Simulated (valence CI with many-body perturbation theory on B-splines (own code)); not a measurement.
Level structure of Cm XC

Calculated by relativistic CI+MBPT: five valence electrons over a frozen Dirac-Fock core [He], radial functions for each j: 11 s, 11 p, 10 d, 8 f, 5 g, 2 h, with the one-electron correlation potential Σ1 (screened to all orders), the two-electron term Σ2, the three-electron term Σ3, Breit, model QED; selected single and double excitations, second order for the rest, scaled by the run's own slope (own B-spline code, finite nucleus).

The last digits are not significant, and no measured levels were compared; by estimate large intervals hold to a few tenths of a per cent, small ones and those within an open d or f shell to about a per cent. Among the levels kept, up to 7600 cm⁻¹ of a level comes from second order outside the variational space, and about a tenth of that is noise between levels of different J, which matters for small intervals.

Levels 1 to 45 of 184, with energies above the lowest level, (2s^2 2p1/2^2 2p3/2) J=3/2. "Leading %" is the weight of the configuration and term that name the level; weights of strongly mixed levels are sums over their largest components and can fall short. In the jj column 3d3/2^4 stands for four electrons in 3d with j = 3/2.

| No. | Configuration | Term | J | E (× 10³ cm⁻¹) | Leading % | Leading jj | Second component |
| --- | --- | --- | --- | --- | --- | --- | --- |
| 1 | 2s2 2p3 | 2P° | 3/2 | 0.00 | 50 | 2s^2 2p1/2^2 2p3/2 (100 %) | 28 % 2s2 2p3 2D° |
| 2 | 2s2 2p3 | 4S° | 3/2 | 39378 | 56 | 2s^2 2p1/2 2p3/2^2 (100 %) | 44 % 2s2 2p3 2D° |
| 3 | 2s2 2p3 | 2D° | 5/2 | 39537 | 100 | 2s^2 2p1/2 2p3/2^2 (100 %) |  |
| 4 | 2s2 2p3 | 2P° | 1/2 | 40220 | 100 | 2s^2 2p1/2 2p3/2^2 (100 %) |  |
| 5 | 2s 2p4 | 4P | 5/2 | 43706 | 68 | 2s 2p1/2^2 2p3/2^2 (100 %) | 32 % 2s 2p4 2D |
| 6 | 2s 2p4 | 2S | 1/2 | 44969 | 66 | 2s 2p1/2^2 2p3/2^2 (100 %) | 24 % 2s 2p4 4P |
| 7 | 2s 2p4 | 2P | 3/2 | 44982 | 54 | 2s 2p1/2^2 2p3/2^2 (100 %) | 34 % 2s 2p4 2D |
| 8 | 2s2 2p3 | 2P° | 3/2 | 79770 | 50 | 2s^2 2p3/2^3 (99 %) | 28 % 2s2 2p3 2D° |
| 9 | 2s 2p4 | 4P | 3/2 | 83473 | 87 | 2s 2p1/2 2p3/2^3 (100 %) | 9 % 2s 2p4 2D |
| 10 | 2s 2p4 | 2D | 5/2 | 83820 | 68 | 2s 2p1/2 2p3/2^3 (100 %) | 32 % 2s 2p4 4P |
| 11 | 2s 2p4 | 2P | 1/2 | 84704 | 66 | 2s 2p1/2 2p3/2^3 (100 %) | 34 % 2s 2p4 4P |
| 12 | 2s 2p4 | 2D | 3/2 | 84722 | 57 | 2s 2p1/2 2p3/2^3 (100 %) | 42 % 2s 2p4 2P |
| 13 | 2p5 | 2P° | 3/2 | 89499 | 99 | 2p1/2^2 2p3/2^3 (99 %) |  |
| 14 | 2s2 2p2 3s | 4P | 1/2 | 117790 | 45 | 2s^2 2p1/2^2 3s (100 %) | 33 % 2s2 2p2 3s 2S |
| 15 | 2s2 2p2 3p | 2P° | 1/2 | 119110 | 48 | 2s^2 2p1/2^2 3p1/2 (100 %) | 37 % 2s2 2p2 3p 4D° |
| 16 | 2s 2p4 | 4P | 1/2 | 124430 | 42 | 2s 2p3/2^4 (100 %) | 34 % 2s 2p4 2S |
| 17 | 2p5 | 2P° | 1/2 | 129290 | 100 | 2p1/2 2p3/2^4 (100 %) |  |
| 18 | 2s2 2p2 3p | 2P° | 3/2 | 130850 | 36 | 2s^2 2p1/2^2 3p3/2 (100 %) | 19 % 2s2 2p2 3p 4D° |
| 19 | 2s2 2p2 3d | 2D | 3/2 | 131840 | 44 | 2s^2 2p1/2^2 3d3/2 (100 %) | 32 % 2s2 2p2 3d 4F |
| 20 | 2s2 2p2 3d | 2D | 5/2 | 134600 | 38 | 2s^2 2p1/2^2 3d5/2 (100 %) | 18 % 2s2 2p2 3d 4D |
| 21 | 2s2 2p2 3s | 4P | 3/2 | 157450 | 88 | 2s^2 2p1/2 2p3/2 3s (100 %) | 10 % 2s2 2p2 3s 2P |
| 22 | 2s2 2p2 3s | 2P | 1/2 | 157570 | 67 | 2s^2 2p1/2 2p3/2 3s (100 %) | 33 % 2s2 2p2 3s 4P |
| 23 | 2s2 2p2 3s | 2D | 5/2 | 157590 | 66 | 2s^2 2p1/2 2p3/2 3s (100 %) | 34 % 2s2 2p2 3s 4P |
| 24 | 2s2 2p2 3s | 2D | 3/2 | 157680 | 64 | 2s^2 2p1/2 2p3/2 3s (100 %) | 35 % 2s2 2p2 3s 2P |
| 25 | 2s2 2p2 3p | 4P° | 1/2 | 158730 | 50 | 2s^2 2p1/2 2p3/2 3p1/2 (100 %) | 28 % 2s2 2p2 3p 4D° |
| 26 | 2s2 2p2 3p | 4D° | 3/2 | 158770 | 54 | 2s^2 2p1/2 2p3/2 3p1/2 (100 %) | 23 % 2s2 2p2 3p 2D° |
| 27 | 2s2 2p2 3p | 2F° | 5/2 | 158850 | 51 | 2s^2 2p1/2 2p3/2 3p1/2 (100 %) | 30 % 2s2 2p2 3p 2D° |
| 28 | 2s2 2p2 3p | 2P° | 3/2 | 159460 | 43 | 2s^2 2p1/2 2p3/2 3p1/2 (99 %) | 23 % 2s2 2p2 3p 2D° |
| 29 | 2s 2p3 3s | 4P° | 5/2 | 161330 | 49 | 2s 2p1/2^2 2p3/2 3s (100 %) | 24 % 2s 2p3 3s 6S° |
| 30 | 2s 2p3 3s | 2P° | 3/2 | 161690 | 36 | 2s 2p1/2^2 2p3/2 3s (99 %) | 22 % 2s 2p3 3s 4S° |
| 31 | 2s 2p3 3s | 2P° | 1/2 | 162470 | 44 | 2s 2p1/2^2 2p3/2 3s (100 %) | 29 % 2s 2p3 3s 4D° |
| 32 | 2s 2p3 3s | 2P° | 3/2 | 162600 | 40 | 2s 2p1/2^2 2p3/2 3s (100 %) | 20 % 2s 2p3 3s 4S° |
| 33 | 2s 2p3 3p | 2D | 5/2 | 162740 | 27 | 2s 2p1/2^2 2p3/2 3p1/2 (100 %) | 19 % 2s 2p3 3p 4D |
| 34 | 2s 2p3 3p | 4P | 3/2 | 162760 | 30 | 2s 2p1/2^2 2p3/2 3p1/2 (100 %) | 19 % 2s 2p3 3p 6P |
| 35 | 2s 2p3 3p | 2P | 1/2 | 163770 | 37 | 2s 2p1/2^2 2p3/2 3p1/2 (100 %) | 19 % 2s 2p3 3p 4P |
| 36 | 2s 2p3 3p | 2D | 3/2 | 163780 | 36 | 2s 2p1/2^2 2p3/2 3p1/2 (100 %) | 20 % 2s 2p3 3p 4F |
| 37 | 2s2 2p2 3p | 4D° | 5/2 | 170390 | 51 | 2s^2 2p1/2 2p3/2 3p3/2 (100 %) | 36 % 2s2 2p2 3p 4P° |
| 38 | 2s2 2p2 3p | 2P° | 1/2 | 170430 | 37 | 2s^2 2p1/2 2p3/2 3p3/2 (100 %) | 30 % 2s2 2p2 3p 4P° |
| 39 | 2s2 2p2 3p | 2D° | 3/2 | 170470 | 53 | 2s^2 2p1/2 2p3/2 3p3/2 (100 %) | 19 % 2s2 2p2 3p 2P° |
| 40 | 2s2 2p2 3p | 2F° | 7/2 | 170490 | 66 | 2s^2 2p1/2 2p3/2 3p3/2 (100 %) | 34 % 2s2 2p2 3p 4D° |
| 41 | 2s2 2p2 3p | 4S° | 3/2 | 170780 | 35 | 2s^2 2p1/2 2p3/2 3p3/2 (100 %) | 28 % 2s2 2p2 3p 2D° |
| 42 | 2s2 2p2 3p | 2D° | 5/2 | 170840 | 68 | 2s^2 2p1/2 2p3/2 3p3/2 (100 %) | 14 % 2s2 2p2 3p 2F° |
| 43 | 2s2 2p2 3p | 2P° | 1/2 | 171130 | 87 | 2s^2 2p1/2 2p3/2 3p3/2 (99 %) | 8 % 2s2 2p2 3p 4D° |
| 44 | 2s2 2p2 4s | 4P | 1/2 | 171410 | 45 | 2s^2 2p1/2^2 4s (99 %) | 32 % 2s2 2p2 4s 2S |
| 45 | 2s2 2p2 3d | 4F | 5/2 | 171540 | 50 | 2s^2 2p1/2 2p3/2 3d3/2 (100 %) | 40 % 2s2 2p2 3d 2F |

The ionisation energy to 2s2 2p2 3P_0 of the next ion comes out as 29136 eV (NIST: 29100 ± 300 eV (theoretical)). All 184 levels together are meant to be complete up to 215300 × 10³ cm⁻¹.

Timing: the calculation behind this took 2.6 min of wall time on one thread of Arm Neoverse V1. The host was shared, so the time is rough.
